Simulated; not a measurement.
All-electron atom: Ni V in [Ne] 3s2 3p5.5 3d6 4d0.5 (fractional occupations, a model configuration). All-electron calculation, Dirac Kohn-Sham, PBEsol, spin-unpolarised, spherical densities, finite nucleus; open shells fill j = l - 1/2 first; Fermi nuclear charge, rms radius 3.7757 fm. Program: a radial shooting solver on a logarithmic mesh with Libxc functionals.

X-ray form factor f0, the Fourier transform of the density (f0(0) = 24):

sin(theta)/lambda (1/angstrom),f0 (electrons)
0.05,23.737
0.1,23.021
0.15,22.001
0.2,20.805
0.25,19.504
0.3,18.145
0.4,15.428
0.5,12.986
0.6,10.998
0.8,8.376
1,6.974
1.25,5.940
1.5,5.119
2,3.638

The calculation behind this needed 0.14 s on one thread (processor not recorded).
